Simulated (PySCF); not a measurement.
SMILES CC[N]([AlH2])CC (C4H12AlN), GFN2-xTB optimised geometry. Atoms within 1.6 Å of the plane z = 0.8 Å (x, y, z in Å): Al1 (-1.42, -0.35, 0.00), H2 (-2.19, 0.99, 0.00), H3 (-2.19, -1.68, 0.02), N4 (0.38, -0.35, 0.00), C5 (1.15, -1.57, -0.18), C7 (1.12, 0.89, 0.13), H9 (2.13, -1.47, 0.31), H10 (0.60, -2.38, 0.31), H14 (0.39, 1.65, 0.43), H15 (1.87, 0.81, 0.94).

Method: CAM-B3LYP/def2-SVP in PySCF.

Map of the deformation density (molecule minus spherical neutral atoms) (e/bohr³) on the plane z = 0.8 Å:

```
|...............................|
|...............................|
|...............................|
|...............................|
|...............................|
|...............................|
|...............................|
|...............................|
|...............  ..  ..........|
|..............  .:..  .........|
|.............. .:-:............|
|.............. .:-::==:........|
|........::...      -%@-........|
|........:...       :*#-........|
|...........  ...   .::.........|
|.........    .::..    .........|
|.......     ..:-:.     ........|
|........    ..:::.     ........|
|..........   .....    .........|
|........:... ...    ... .......|
|........::....      ...  ......|
|...............  .. ... .......|
|............... ...............|
|...............  ..............|
|................  .............|
|...............................|
|...............................|
|...............................|
|...............................|
|...............................|
|...............................|
```
Scale: ten equal steps from -0.016 (start of ' ') to 0.094 (end of '@'), in the order ' .:-=+*#%@'; x runs from -4.50 to 4.50, y from -4.50 (bottom) to 4.50 (top).
